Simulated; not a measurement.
A set of 12 reactions (ligand exchange), with CCSD(T)/CBS values in kJ/mol:

| reaction | ΔE |
| --- | --- |
| `C[S][Ga]([F])[F]` + HI → `[F][Ga]([F])[I]` + CH₃SH | -34.6 |
| `[Li][Ag]` + H–F → `[F][Ag]` + `[LiH]` | 202.9 |
| `BB[SiH3]` + `C[S][Mg][OH]` → `C[S][Mg][O][SiH3]` + `BB` | -126.5 |
| `[F][Ge]1([SiH3])[BH][CH2]1` + `[AlH2][O]CS` → `[AlH2][O]CS[SiH3]` + `[F][GeH]1[BH][CH2]1` | -31.1 |
| `N[SiH2]S[SiH](N)F` + `NCN` → `NCN[SiH2]N` + `N[SiH](F)S` | 12.4 |
| `O[SiH2]S[SiH3]` + `N[Si](O)(F)F` → `O[SiH2]N[Si](O)(F)F` + `[SiH3]S` | 1.2 |
| `[CH3][AlH][SiH2]S` + H₂Se → `[CH3][AlH][SiH2][SeH]` + H₂S | -9.5 |
| `[NH2][Al]([F])[Br]` + PH₃ → `[NH2][Al]([F])[PH2]` + HBr | 112.9 |
| `N=C1OC([SiH3])O1` + `C=C[SiH2]O` → `C=C[SiH2]O[SiH3]` + `N=C1OCO1` | -127.2 |
| `BN=C` + `OB[SiH3]` → `BOB[SiH3]` + `C=N` | 9.4 |
| `C=C[SiH2]Cl` + `[OH][SnH3]` → `Cl[SiH2][O][SnH3]` + `C=C` | -126.8 |
| `[OH][GeH2][GeH3]` + `O[Si](F)(Cl)Cl` → `F[Si](Cl)(Cl)[O][GeH3]` + `[OH][GeH3]` | -16.7 |

Calculated with an electronic-structure code (gas phase, PBE0-D4/def2-TZVP geometries, no zero-point term in ΔE). CBS: MP2 limit from def2 TZ/QZ plus the TZ coupled-cluster correction, frozen cores. This one scheme is used for every species. DFT in def2-TZVPP. B3LYP here is the variant with VWN-RPA as its local correlation; programs differ in this. Elements past krypton have def2 core potentials. For Ag, Br, Ga, Ge, I, Li, Mg, Se, Sn outer-core shells are correlated without core-valence functions, which leaves a few kJ/mol of doubt a bond. Scalar relativity is left out up to krypton. Each species was taken in one conformer, which may not be the lowest. Close contacts that the SMILES don't draw, and that count in the energies: S···Al 2.54 Å in `[AlH2][O]CS`; S···Al 2.50 Å in `[AlH2][O]CS[SiH3]`.

Task: Give the mean, mean absolute and largest difference (level minus CCSD(T)/CBS, kJ/mol) for: PBE-D4, r2SCAN-D4, B3LYP-D4, ωB97M-V, PBE, r2SCAN, PBE0, B3LYP, SCS-MP2/def2-TZVPP, CCSD(T)/def2-TZVPP, HF/def2-QZVPP, MP2/def2-QZVPP, SCS-MP2/def2-QZVPP, CCSD/CBS(def2). (An estimate is asked.)

Result: the program gave:
```tsv
level	mean	mean absolute	largest
PBE-D4	10.9	13.2	32.3
r2SCAN-D4	4.1	5.8	21.8
B3LYP-D4	1.1	3.5	14.3
ωB97M-V	-1.7	4.7	-34.7
PBE	11.2	13.4	32.9
r2SCAN	4.2	5.8	22.1
PBE0	6.3	8.4	19.1
B3LYP	1.5	5.0	15.2
SCS-MP2/def2-TZVPP	-4.5	5.6	-12.4
CCSD(T)/def2-TZVPP	-0.8	1.6	-4.2
HF/def2-QZVPP	-17.8	21.7	-65.6
MP2/def2-QZVPP	-1.0	3.2	-6.9
SCS-MP2/def2-QZVPP	-4.7	5.8	-12.6
CCSD/CBS(def2)	-2.3	2.9	-8.1
```

The largest T1 diagnostic in the set is 0.028, for `[Li][Ag]` (customary mark 0.02).

CCSD(T)/CBS is a level of theory with its own doubt, and the functionals carry their triple-zeta basis error, so these figures describe this set and don't rank the functionals.

Wall times of runs on species here (2 to 14 atoms): PBE-D4/def2-TZVPP single point (48 runs), 0.2 to 5.5 s each on 2 to 4 threads, plus one NVIDIA H100 GPU for 3 of the runs; r2SCAN-D4/def2-TZVPP single point (48 runs), 0.4 to 10 s each on 2 to 4 threads, plus one NVIDIA H100 GPU for 3 of the runs; MP2/def2-QZVPP single point (33 runs), 3.2 to 40 s each on 2 to 4 threads, plus one NVIDIA H100 GPU for 3 of the runs; PBE0-D4/def2-TZVP vibrational analysis (40 runs), 1.2 s to 4 min each on 2 to 4 threads, plus one NVIDIA H100 GPU for 2 of the runs. They ran on various AMD EPYC, Arm Neoverse and Intel Xeon processors (where recorded). Some hosts and some GPUs were shared, so the times are rough. The program was a development build.
